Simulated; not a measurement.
## Molecular dynamics of ClFGeH4

input.yaml

```yaml
crystal:
  periodic: [false, false, false]
  atoms:
    - { symbol: Ge, position_ang: [-0.192289, 4.1e-05, -0.150405] }
    - { symbol: F, position_ang: [-0.009823, -0.000256, 1.958591] }
    - { symbol: H, position_ang: [1.358511, 0.000212, -0.00591] }
    - { symbol: H, position_ang: [-0.611008, 1.324537, -0.824895] }
    - { symbol: H, position_ang: [-0.610886, -1.324672, -0.82452] }
    - { symbol: Cl, position_ang: [-2.448865, 0.000283, 1.04859] }
    - { symbol: H, position_ang: [-1.075037, -0.000145, 1.989548] }
basis:
  gaussian: { orbitals: def2-SVP }
hamiltonian:
  xc: pbe
  dispersion: d4
md:
  timestep: 0.5
  n_steps: 200
  ensemble: nve
  temperature: 100.0
  initial_velocities: maxwell_boltzmann
  seed: 9204
```

Launched with:

```bash
$ dft run input.yaml --threads 2 --pin off --max-ram 3072MiB --backend cpu --events-out ev --progress --plain --runs-dir out
```

It starts at the highest image of a converged band. Of that band: A vibrational analysis at the climbing image gives 2 clearly imaginary modes (268i, 72i cm⁻¹): a point of higher order, so a lower path passes nearby.

Output, in part (step lines, the closing report, with atoms numbered from 0):

```
md step     0: t =     0.00 fs  T =   100.0 K  F+E_penalty+E_count = -71793.20502940 eV  E_kin = 0.064630 eV  conserved = -71793.14039940 eV  (24 SCF iters)
md step     1: t =     0.50 fs  T =    99.4 K  F+E_penalty+E_count = -71793.20463499 eV  E_kin = 0.064238 eV  conserved = -71793.14039687 eV  (27 SCF iters)
md step     2: t =     1.00 fs  T =    97.5 K  F+E_penalty+E_count = -71793.20340910 eV  E_kin = 0.063021 eV  conserved = -71793.14038797 eV  (27 SCF iters)
md step     3: t =     1.50 fs  T =    94.6 K  F+E_penalty+E_count = -71793.20149526 eV  E_kin = 0.061121 eV  conserved = -71793.14037428 eV  (27 SCF iters)
md step     4: t =     2.00 fs  T =    90.9 K  F+E_penalty+E_count = -71793.19911472 eV  E_kin = 0.058757 eV  conserved = -71793.14035744 eV  (28 SCF iters)
md step     5: t =     2.50 fs  T =    86.9 K  F+E_penalty+E_count = -71793.19653512 eV  E_kin = 0.056195 eV  conserved = -71793.14034033 eV  (27 SCF iters)
md step     6: t =     3.00 fs  T =    83.1 K  F+E_penalty+E_count = -71793.19402754 eV  E_kin = 0.053702 eV  conserved = -71793.14032574 eV  (27 SCF iters)
md step     7: t =     3.50 fs  T =    79.7 K  F+E_penalty+E_count = -71793.19182298 eV  E_kin = 0.051507 eV  conserved = -71793.14031607 eV  (22 SCF iters)
[... lines left out ...]
Total energy: -71793.95603076 eV, -2638.3792204390 hartree
Atom 0 at    -0.337170    -0.013389    -0.221585 Å, force     0.247998    -0.504544     0.357173 eV/Å
Atom 1 at     0.181372     0.180148     2.520705 Å, force    -0.315409     0.005591     0.198713 eV/Å
Atom 2 at     0.177412    -1.382467     0.310327 Å, force     0.291238     0.274432    -0.378168 eV/Å
Atom 3 at     0.503339     1.238530     0.117919 Å, force    -0.128270    -0.061812     0.014223 eV/Å
Atom 4 at    -0.738186    -0.015134    -1.695472 Å, force    -0.089145    -0.055488    -0.367833 eV/Å
Atom 5 at    -2.257788    -0.068231     0.870523 Å, force    -0.294578     0.354476     0.121680 eV/Å
Atom 6 at    -0.765266     0.136054     2.398074 Å, force     0.288165    -0.012655     0.054214 eV/Å
Dipole moment:     0.066781     0.012165    -0.308260 e Å
```

The steps, from the saved trajectory:

| time (fs) | T (K) | potential energy less start (eV) | conserved less start (meV/atom) |
| --- | --- | --- | --- |
| 0 | 100 | 0.000 | 0.00 |
| 3 | 83 | 0.011 | 0.01 |
| 6 | 73 | 0.018 | 0.01 |
| 9 | 58 | 0.027 | 0.01 |
| 12 | 37 | 0.041 | 0.01 |
| 15 | 45 | 0.036 | 0.00 |
| 18 | 41 | 0.038 | 0.01 |
| 21 | 38 | 0.040 | 0.01 |
| 24 | 46 | 0.035 | 0.00 |
| 27 | 37 | 0.041 | 0.01 |
| 30 | 50 | 0.032 | 0.01 |
| 33 | 66 | 0.022 | 0.00 |
| 36 | 71 | 0.019 | 0.01 |
| 39 | 93 | 0.005 | 0.00 |
| 42 | 93 | 0.004 | 0.01 |
| 45 | 94 | 0.004 | 0.01 |
| 48 | 107 | -0.004 | 0.00 |
| 51 | 107 | -0.004 | 0.01 |
| 54 | 127 | -0.018 | 0.01 |
| 57 | 150 | -0.032 | 0.01 |
| 60 | 169 | -0.044 | 0.01 |
| 63 | 213 | -0.073 | 0.01 |
| 66 | 260 | -0.104 | 0.01 |
| 69 | 326 | -0.146 | 0.01 |
| 72 | 422 | -0.208 | 0.01 |
| 75 | 524 | -0.274 | 0.01 |
| 78 | 659 | -0.361 | 0.01 |
| 81 | 802 | -0.454 | 0.00 |
| 84 | 937 | -0.541 | 0.01 |
| 87 | 1081 | -0.634 | 0.00 |
| 90 | 1190 | -0.705 | 0.00 |
| 93 | 1260 | -0.750 | 0.00 |
| 96 | 1295 | -0.772 | -0.01 |
| 99 | 1274 | -0.759 | 0.00 |

All steps were run. The conserved energy stayed within 0.016 meV per atom of its start (net change 0.0073 meV per atom), so the integration is sound. The kinetic energy rose, since the run started high on the potential surface and went downhill. It ends in pieces (ClGeH3 + FH), so much of that is their flight and rotation, not heat. A run of 0.1 ps of so small a system gives no equilibrium averages. The orbitals stay closed-shell, which can raise the energy where a bond breaks towards radicals; this wasn't checked here.

Between its relaxed ends the band would form Ge1–Cl6, F2–H7 and break Ge1–F2, Cl6–H7. These pairs go: Ge1–Cl6 2.56 → 2.21 Å, F2–H7 1.07 → 0.96 Å, Ge1–F2 2.12 → 2.80 Å, Cl6–H7 1.67 → 2.15 Å. In the last frame they stand as after the step (other bonds may differ from the relaxed reactants and products). It ends as ClGeH3 + FH. Pairs count as bonded within 1.25 times the sum of covalent radii (0.12 Å more for H–H).

Last frame:

```xyz
7
Properties=species:S:1:pos:R:3
Ge -0.337 -0.013 -0.222
F 0.181 0.180 2.521
H 0.177 -1.383 0.310
H 0.503 1.238 0.118
H -0.738 -0.015 -1.696
Cl -2.258 -0.068 0.871
H -0.765 0.136 2.398
```

Time of the run: 3.8 min on 2 threads of Arm Neoverse V1, with other jobs on the host, peak memory 0.12 GiB.
